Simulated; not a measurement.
Input:

Input:
```yaml
crystal:
  periodic: [false, false, false]
  atoms:
    - {symbol: O, position_ang: [1.11506267, -0.63151409, 0.04224857]}
    - {symbol: C, position_ang: [-0.00425118, 0.10072162, -0.00984151]}
    - {symbol: O, position_ang: [-0.05471930, 1.29644549, -0.12667575]}
    - {symbol: O, position_ang: [-1.05807806, -0.71860254, 0.08967140]}
    - {symbol: H, position_ang: [1.85528918, -0.01327768, -0.03185832]}
    - {symbol: H, position_ang: [-1.84790459, -0.16168288, 0.04895372]}
basis:
  gaussian:
    orbitals: cc-pVQZ
hamiltonian:
  xc: pbe
magnetization: {spin_polarized: false}
correlation: {method: rpa, electrons: outside_noble_gas}
```

Task: Which total energy does the run end on?

Result: -265.14374 Eh (RPA@PBE/cc-pVQZ). The basis has 280 functions.
